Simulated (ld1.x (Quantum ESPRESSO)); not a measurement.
# Varying the TM potential for Np

Base potential:

Np (Z = 93), norm-conserving Troullier–Martins (Kleinman–Bylander form), made with ld1.x (Quantum ESPRESSO) 7.5 (PW91, scalar-relativistic). Core [Xe] 4f14 5d10, reference 5f4 6s2 6p6 6d1 7s1.75 7p0 (charge +0.25). Waves: 6s (bound): rc 1.30 bohr; 6p (bound): rc 2.10 bohr; 6d (bound): rc 3.85 bohr; 5f (bound): rc 1.05 bohr. Local part: all-electron potential smoothed inside 3.65 bohr (lloc = -1). Core correction: Bessel-smoothed model core inside 0.65 bohr.

Occupied shells without a wave of their own: 7s. They enter only through the test configuration that unscreens the potential, and ld1.x also counts them in the model core charge.

Cutoffs, loose and tight: the cutoffs (Ry, on a coarse ladder) from which the occupation-weighted sum of valence levels, in a spherical-Bessel basis at the reference potential, stays within 10 and 1 mRy of its value at 400 Ry. They do not see the model core or the augmentation charge, which bear on the density cutoff. Test errors are all-electron minus pseudo excitation energies from the reference, over the configurations 5f4 6s2 6p6 6d1 7s2 7p0; 5f4 6s2 6p6 6d1 7s1 7p0; 5f4 6s2 6p6 6d1 7s0 7p0; 5f3 6s2 6p6 6d2 7s2 7p0; 5f4 6s2 6p6 6d1 7s1.5 7p0; 5f3 6s2 6p6 6d1 7s2 7p0; 5f4 6s2 6p6 6d1.5 7s1.5 7p0. A dash means not determined; rows that change the core or the reference have their own tests.

With those shells counted twice in exchange and correlation these files are broken, and their errors move erratically; no question is asked of them.

```csv
change,outcome,"cutoff, loose","cutoff, tight",bound ghosts,largest test error (meV)
base,"generated, misses its reference levels by 0.68 eV",160 Ry,200 Ry,none,+1346
wave 6d (bound): rc 3.85 bohr becomes 6d (bound): rc 2.56 bohr,"generated, misses its reference levels by 0.68 eV",160 Ry,200 Ry,none,+1347
wave 6d (bound): rc 3.85 bohr becomes 6d (bound): rc 3.04 bohr,"generated, misses its reference levels by 0.68 eV",160 Ry,200 Ry,none,+1347
wave 6d (bound): rc 3.85 bohr becomes 6d (bound): rc 3.38 bohr,"generated, misses its reference levels by 0.68 eV",160 Ry,200 Ry,none,+1347
wave 6d (bound): rc 3.85 bohr becomes 6d (bound): rc 3.82 bohr,"generated, misses its reference levels by 0.68 eV",160 Ry,200 Ry,none,+1346
wave 6d (bound): rc 3.85 bohr becomes 6d (bound): rc 4.28 bohr,"generated, misses its reference levels by 0.68 eV",160 Ry,200 Ry,none,+1345
wave 6d (bound): rc 3.85 bohr becomes 6d (bound): rc 4.72 bohr,"generated, misses its reference levels by 0.68 eV",160 Ry,200 Ry,none,+1342
wave 6d (bound): rc 3.85 bohr becomes 6d (bound): rc 5.30 bohr,"generated, misses its reference levels by 0.68 eV",160 Ry,200 Ry,none,+1333
wave 6d (bound): rc 3.85 bohr becomes 6d (bound): rc 5.84 bohr,"generated, misses its reference levels by 0.68 eV",160 Ry,200 Ry,none,+1321
```

Reading the sweep of the d radius (base included, trends over the rows without a ghost): The loose cutoff stays near 160 Ry. The median size of the test errors (rows with all tests solved) rises from 259.0 meV at 2.56 to 337.2 meV at 5.84 bohr. More of the atom is replaced by a form fitted at one configuration, so other configurations suffer as the radius grows.

Run times: 9 timed runs behind this took 2.4 s of wall time each, on one thread (processor not recorded).
